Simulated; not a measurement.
Reactions of CH₇OSbSi (`OC[SiH2][SbH2]`).

Computed with an electronic-structure code on PBE0-D4/def2-TZVP structures; ΔE is electronic, products minus reactants. CCSD(T)/CBS adds triple-zeta CCSD(T) − MP2 to the extrapolated MP2 energy (def2 sets, frozen cores). This one scheme is used for every species. Functionals use def2-TZVPP. Elements past krypton have def2 core potentials. For Sb, Te outer-core shells are correlated without core-valence functions, which leaves a few kJ/mol of doubt a bond. Each species was taken in one conformer, which may not be the lowest.

| reaction | CCSD/CBS(def2) (eV) | B2PLYP (eV) | CCSD(T)/CBS(def2) (eV) |
| --- | --- | --- | --- |
| `OC[SiH2][SbH2]` + `CCC[TeH]` → `OC[SiH2][TeH]` + `CC[CH2][SbH2]` | -0.32 | -0.31 | -0.30 |
| `OC[SiH2][SbH2]` + H₂S → `SC[SiH2][SbH2]` + H₂O | -0.61 | -0.54 | -0.62 |
| `OC[SiH2][SbH2]` + HCl → `ClC[SiH2][SbH2]` + H₂O | -0.42 | -0.35 | -0.42 |
| `OC[SiH2][SbH2]` → `C[O][SbH][SiH3]` | -0.05 | -0.09 | -0.05 |
| `OC[SiH2][SbH2]` + `NC=O` → `NC(=O)CO` + `[SiH3][SbH2]` | -0.13 | -0.13 | -0.11 |
| `OC[SiH2][SbH2]` + CH₃NH₂ → `N[SiH2][SbH2]` + `CCO` | -1.14 | -1.13 | -1.11 |
| `OC[SiH2][SbH2]` + H–F → `OC[SiH2]F` + `[SbH3]` | -0.98 | -1.10 | -0.92 |
| `OC[SiH2][SbH2]` + H–F → `F[SiH2][SbH2]` + CH₃OH | -1.42 | -1.50 | -1.36 |
| `OC[SiH2][SbH2]` + `C=N` → `C=N[SiH2][SbH2]` + CH₃OH | -0.54 | -0.57 | -0.53 |
| `OC[SiH2][SbH2]` → `C[SiH](O)[SbH2]` | -2.10 | -2.07 | -2.07 |

Largest T1 diagnostic: 0.016, for `NC=O`.

Wall times of runs on species here (2 to 13 atoms): PBE0-D4/def2-TZVPP single point (24 runs), 0.15 to 4.1 s each; CCSD(T)/def2-TZVPP single point (24 runs), 0.25 s to 4.2 min each. They ran on 2 to 4 threads of various AMD EPYC, Arm Neoverse and Intel Xeon processors (where recorded). Some hosts were shared, so the times are rough. The program was a development build.
